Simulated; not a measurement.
Task: Neutral nobelium: order these configurations by energy. Method: Dirac Kohn-Sham, PBE, spin-unpolarised, spherical densities, finite nucleus; Fermi nuclear charge, rms radius of each element as measured or else 0.836 A^(1/3) + 0.57 fm; computed with a radial shooting solver on a logarithmic mesh with Libxc functionals. Sub-shells are occupied by j as written (lower j first in brackets). [Rn] 5f(5/2: 6, 7/2: 7) 6d(3/2: 1, 5/2: 0) 7s2; [Rn] 5f(5/2: 6, 7/2: 7) 7s2 7p(1/2: 1, 3/2: 0); [Rn] 5f14 6d(3/2: 1, 5/2: 0) 7s1; [Rn] 5f14 7s1 7p(1/2: 1, 3/2: 0); [Rn] 5f14 7s2.

Result: From the lowest, in eV above it: [Rn] 5f14 7s2 0.000; [Rn] 5f14 7s1 7p(1/2: 1, 3/2: 0) 2.952; [Rn] 5f14 6d(3/2: 1, 5/2: 0) 7s1 3.621; [Rn] 5f(5/2: 6, 7/2: 7) 6d(3/2: 1, 5/2: 0) 7s2 5.958; [Rn] 5f(5/2: 6, 7/2: 7) 7s2 7p(1/2: 1, 3/2: 0) 6.272.

Time and hardware: 5 timed runs behind this took 0.29 to 5.9 s of wall time each (median 0.3 s), on one thread (processor not recorded).
